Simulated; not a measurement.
Reactions of Cl₂FGeH₃OSi, SMILES `F[Si](Cl)(Cl)[O][GeH3]`.

Program: an electronic-structure code. Geometries: PBE0-D4/def2-TZVP. ΔE: electronic, gas phase. CCSD(T)/CBS adds triple-zeta CCSD(T) − MP2 to the extrapolated MP2 energy (def2 sets, frozen cores). This one scheme is used for every species. For Ge outer-core shells are correlated without core-valence functions, which leaves a few kJ/mol of doubt a bond. Scalar relativity is left out up to krypton. Each species was taken in one conformer, which may not be the lowest.

Problem. Order these by ΔE at CCSD(T)/CBS, lowest first. (Best estimate.)
A. `F[Si](Cl)(Cl)[O][GeH3]` + H₂S → `F[Si](S)(Cl)Cl` + `[OH][GeH3]`
B. `F[Si](Cl)(Cl)[O][GeH3]` + `[SiH3][GeH3]` → `F[Si](Cl)(Cl)[GeH3]` + `[SiH3][O][GeH3]`
C. `F[Si](Cl)(Cl)[O][GeH3]` + `BN=C=O` → `O=C=N[Si](F)(Cl)Cl` + `B[O][GeH3]`
D. `F[Si](Cl)(Cl)[O][GeH3]` + `O[SiH2]OC(O)F` → `O[SiH2]O[Si](F)(Cl)Cl` + `OC(F)[O][GeH3]`
E. `F[Si](Cl)(Cl)[O][GeH3]` + `[CH3][Ge]([OH])([F])[Cl]` → `[OH][Ge]([F])([Cl])[GeH3]` + `CO[Si](F)(Cl)Cl`
F. `F[Si](Cl)(Cl)[O][GeH3]` + `N=CBO` → `OB/C=[N]/[GeH3]` + `O[Si](F)(Cl)Cl`

Solution. D (-4.7 kJ/mol), C (+5.7 kJ/mol), B (+41.0 kJ/mol), F (+60.0 kJ/mol), A (+81.0 kJ/mol), E (+116.3 kJ/mol).

Largest T1 diagnostic: 0.017, for `BN=C=O`.

Wall times of runs on species here: PBE0-D4/def2-TZVP vibrational analysis (14 runs), 2.9 s to 2.6 min each. They ran on 2 to 4 threads of various AMD EPYC, Arm Neoverse and Intel Xeon processors (where recorded), plus one NVIDIA H100 GPU for 3 of the runs. Some shared hosts and GPUs; development build.
